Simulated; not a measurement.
The numbers below are computed, except where a source is named.
Species: the plutonium ion Pu87+. Configuration: [He] 2s2 2p3 (the NIST ground configuration). Level of theory: scalar-relativistic Kohn-Sham, BLYP, spin-polarised, spherical densities, finite nucleus; open shells are filled with parallel spins first (spin-orbit coupling, left out, can overturn this in heavy ions); Fermi nuclear charge, rms radius 5.8948 fm (a radial shooting solver on a logarithmic mesh with Libxc functionals).

Radial electron density D(r) = 4 pi r^2 rho(r):

| r (bohr) | D(r) (e/bohr) | spin D(r) |
|---|---|---|
| 0.000534 | 10.38 | -0.00102 |
| 0.0005925 | 11.97 | -0.000976 |
| 0.0006627 | 13.94 | -0.000834 |
| 0.0007354 | 16.02 | -0.000563 |
| 0.000816 | 18.38 | -0.0000904 |
| 0.0009054 | 21.05 | 0.000676 |
| 0.001013 | 24.30 | 0.00198 |
| 0.001124 | 27.71 | 0.00383 |
| 0.001247 | 31.51 | 0.00657 |
| 0.001384 | 35.73 | 0.0106 |
| 0.001547 | 40.78 | 0.0168 |
| 0.001717 | 45.95 | 0.0253 |
| 0.001905 | 51.59 | 0.0373 |
| 0.002114 | 57.67 | 0.0541 |
| 0.002365 | 64.71 | 0.0799 |
| 0.002624 | 71.64 | 0.114 |
| 0.002911 | 78.87 | 0.161 |
| 0.00323 | 86.30 | 0.226 |
| 0.003613 | 94.36 | 0.323 |
| 0.004009 | 101.7 | 0.449 |
| 0.004449 | 108.7 | 0.620 |
| 0.004936 | 115.2 | 0.852 |
| 0.005521 | 121.1 | 1.19 |
| 0.006127 | 125.4 | 1.62 |
| 0.006798 | 128.3 | 2.19 |
| 0.007543 | 129.5 | 2.95 |
| 0.008437 | 128.8 | 4.02 |
| 0.009362 | 126.1 | 5.32 |
| 0.01039 | 121.5 | 6.97 |
| 0.01153 | 115.3 | 9.06 |
| 0.01289 | 107.3 | 11.9 |
| 0.01431 | 99.33 | 15.1 |
| 0.01587 | 91.59 | 18.8 |
| 0.01761 | 84.90 | 23.2 |
| 0.0197 | 79.74 | 28.6 |
| 0.02186 | 77.48 | 34.0 |
| 0.02426 | 77.88 | 39.5 |
| 0.02691 | 80.73 | 44.9 |
| 0.0301 | 85.72 | 50.1 |
| 0.0334 | 90.88 | 53.7 |
| 0.03706 | 95.04 | 55.8 |
| 0.04113 | 96.74 | 55.9 |
| 0.046 | 94.51 | 53.5 |
| 0.05104 | 88.11 | 49.1 |
| 0.05664 | 77.82 | 42.8 |
| 0.06284 | 64.70 | 35.3 |
| 0.07029 | 49.19 | 26.8 |
| 0.07799 | 35.31 | 19.3 |
| 0.08654 | 23.36 | 12.9 |
| 0.09603 | 14.12 | 7.88 |
| 0.1074 | 7.353 | 4.18 |
| 0.1192 | 3.581 | 2.08 |
| 0.1322 | 1.545 | 0.923 |
| 0.1467 | 0.5839 | 0.359 |
| 0.1641 | 0.1737 | 0.111 |
| 0.1821 | 0.04761 | 0.0314 |
| 0.2021 | 0.01093 | 0.00746 |
| 0.2242 | 0.002070 | 0.00146 |
| 0.2508 | 0.0002698 | 0.000199 |

D(r) has 2 maxima, at r = 0.00766, 0.0411 bohr, and minima at 0.0228 bohr, inside which lie 2.14 electrons.

The calculation behind this took 0.09 s of wall time on one thread (processor not recorded).
